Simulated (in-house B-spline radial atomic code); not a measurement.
## Ionising At⁸⁺ with different functionals

Computed with a radial B-spline atomic code at the basis-set limit: scalar-relativistic (spin-free X2C) Hamiltonian, Fermi nucleus of rms radius 5.53912 fm, spin-polarised at highest spin, spherical fractional occupations for the functionals, and exact exchange of hybrids averaged over the configuration. The ionisation energy is the difference of two self-consistent energies, [Xe] 4f14 5d9 → [Xe] 4f14 5d8, without Breit or QED terms; ε is the level of the shell that loses the electron (its least bound occupied spin orbital). There is no spin-orbit coupling in this Hamiltonian.

| method | rung | ΔSCF (eV) | -ε(5d) (eV) |
| --- | --- | --- | --- |
| PBE0 | global hybrid | 152.25 | 145.14 |
| B3LYP | global hybrid | 152.20 | 144.53 |
| TPSSh | global hybrid | 152.19 | 143.46 |
| M06-2X | global hybrid | 152.26 | 148.10 |
| BHandHLYP | global hybrid | 152.10 | 147.72 |
| r2SCAN0 | global hybrid | 152.52 | 145.49 |
| B97-1 | global hybrid | 152.25 | 144.68 |
| HSE06 | range-separated hybrid | 152.19 | 144.66 |
| wB97X | range-separated hybrid | 151.98 | 147.48 |
| CAM-B3LYP | range-separated hybrid | 152.13 | 146.48 |
| LC-wPBE | range-separated hybrid | 152.08 | 147.67 |

Q: Among the functionals, which spreads more, the ΔSCF values or the orbital energies?

A: The orbital energies: ΔSCF values span about 0.54 eV and the orbital energies 4.64 eV; here energy differences depend much less on the functional than eigenvalues do.

Q: How do they compare with the NIST value?

A: NIST lists 149 eV ± 2.2 (tabulated theory, ground level to ground level). Errors run from +2.98 to +3.52 eV; all lie within about twice that uncertainty, so the table can't rank the methods.

Cost: 11 timed runs behind this took 0.58 to 2.3 s of wall time each (median 0.82 s), on one thread (processor not recorded).
